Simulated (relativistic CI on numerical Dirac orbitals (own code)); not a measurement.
## Inner-shell lines of Sn³²⁺

These numbers are calculated, not measured: Dirac-Coulomb-Breit CI, separate exchange-only KLI orbitals for each configuration, QED by a radiative potential, unscaled Slater integrals (own radial code, finite nucleus).

CI space (outside the closed core 1s2 2s2 3s2 3p6): 2p⁶, 2p⁵3d, 2p⁵4s, 2p⁵4d. Levels of other configurations are missing.

The table holds the strongest lines. The upper levels have an inner-shell vacancy. Auger decay, open to those above the ionisation limit, is not computed, and radiative decays to configurations outside the model are missing too. Absolute energies can be off by a few tenths of a per cent, so close lines can change order. LS names give the leading component, which can be well under half, for lower levels too. Brackets number the levels in order of energy.

| E (eV) | Upper | Lower | A (s⁻¹) | gA (s⁻¹) |
| --- | --- | --- | --- | --- |
| 3624.3 | 2p⁵3d ³P°1 [3] | 2p⁶ ¹S0 [1] | 1.22e+11 | 3.65e+11 |
| 3662.3 | 2p⁵3d ¹P°1 [9] | 2p⁶ ¹S0 [1] | 3.87e+14 | 1.16e+15 |
| 3873.0 | 2p⁵3d ³D°1 [13] | 2p⁶ ¹S0 [1] | 2.70e+14 | 8.11e+14 |
| 4431.0 | 2p⁵4s ¹P°1 [15] | 2p⁶ ¹S0 [1] | 5.43e+12 | 1.63e+13 |
| 4555.2 | 2p⁵4d ³P°1 [17] | 2p⁶ ¹S0 [1] | 5.57e+10 | 1.67e+11 |
| 4567.8 | 2p⁵4d ¹P°1 [23] | 2p⁶ ¹S0 [1] | 1.42e+14 | 4.26e+14 |
| 4662.1 | 2p⁵4s ³P°1 [25] | 2p⁶ ¹S0 [1] | 1.61e+12 | 4.84e+12 |
| 4792.2 | 2p⁵4d ³D°1 [28] | 2p⁶ ¹S0 [1] | 8.17e+13 | 2.45e+14 |

The run behind this took 0.36 s of wall time on one thread (processor not recorded).
